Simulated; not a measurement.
# One reagent, a row of partners

Four-centre ligand exchange: BH₂Cl ([BH2][Cl]) meets different reagents, and the same bond of it breaks. Each row is one chosen step, not always the lowest open to these reactants.

Gas-phase electronic energies, without zero-point energy, by CCSD(T) at an estimated basis limit (MP2 extrapolated from triple and quadruple zeta, plus CCSD(T) − MP2 in triple zeta); the program, def2-TZVPP and QZVPP, frozen cores, on PBE0-D4/def2-TZVP structures. Extrapolation: Hartree–Fock as exp(−7.88 √X), correlation as X^−2.97. All energies, in eV, count from the separated reactants, without counterpoise correction; the start and end structures are the complexes reached by relaxing down from the saddle, and deeper ones may exist. Brackets give SMILES, or, where every atom is bracketed, only which atoms are joined. Steps whose reference was doubtful or whose search ended elsewhere are left out.

| reactants | products | broken | formed | start structure | saddle | end structure | saddle by PBE0-D4/TZ |
| --- | --- | --- | --- | --- | --- | --- | --- |
| BH₂Cl ([BH2][Cl]) + CH₄O ([CH3][OH]) | CH₅BO ([BH2][O][CH3]) + HCl | B–Cl, H–O | B–O, Cl–H | -0.802 | 0.127 | -0.793 | -0.011 |
| BH₂Cl ([BH2][Cl]) + CH₅N ([CH3][NH2]) | CH₆BN ([BH2][NH][CH3]) + HCl | B–Cl, H–N | B–N, Cl–H | -1.515 | -0.042 | -0.783 | -0.211 |
| BH₂Cl ([BH2][Cl]) + H₂O | BH₃O ([BH2][OH]) + HCl | B–Cl, H–O | B–O, Cl–H | -0.551 | 0.319 | -0.645 | 0.102 |
| SiH₄O ([OH][SiH3]) + BH₂Cl ([BH2][Cl]) | BSiH₅O ([BH2][O][SiH3]) + HCl | B–Cl, H–O | B–O, Cl–H | -0.537 | ? | -0.625 | 0.148 |
| BH₂Cl ([BH2][Cl]) + HF | BH₂F ([BH2][F]) + HCl | B–Cl, F–H | B–F, Cl–H | -0.104 | 0.467 | -0.543 | 0.242 |

Fit a straight line of the saddle against the PBE0-D4 saddle to the 4 complete rows, and use it to predict the missing value.

Means: x̄ = 0.030, ȳ = 0.218. Σ(x − x̄)(y − ȳ) = 0.1265 and Σ(x − x̄)² = 0.1099, so the slope is 1.151 (correlation 0.99). For x = 0.148: y = 0.218 + 1.151 × (0.148 − (0.030)) = 0.354 eV. The calculation gives 0.308 eV, so the line misses by 0.046 eV.

Above its own start structure that saddle lies 0.845 eV.

How do the PBE0-D4 saddles lie against the coupled-cluster estimate?

All lower, by 0.138 to 0.225 eV.

The T1 diagnostic stays at or below 0.012.

For scale, one of the runs: CCSD(T)/def2-TZVPP, 233 basis functions, launched by `dft run in.yaml --threads 4 --pin off --events-out ev --progress --plain --max-ram 9574MiB`. The run took 92 s on 4 CPU threads of an Arm Neoverse V1 (shared host), with 4.2 GiB of host memory at its peak.
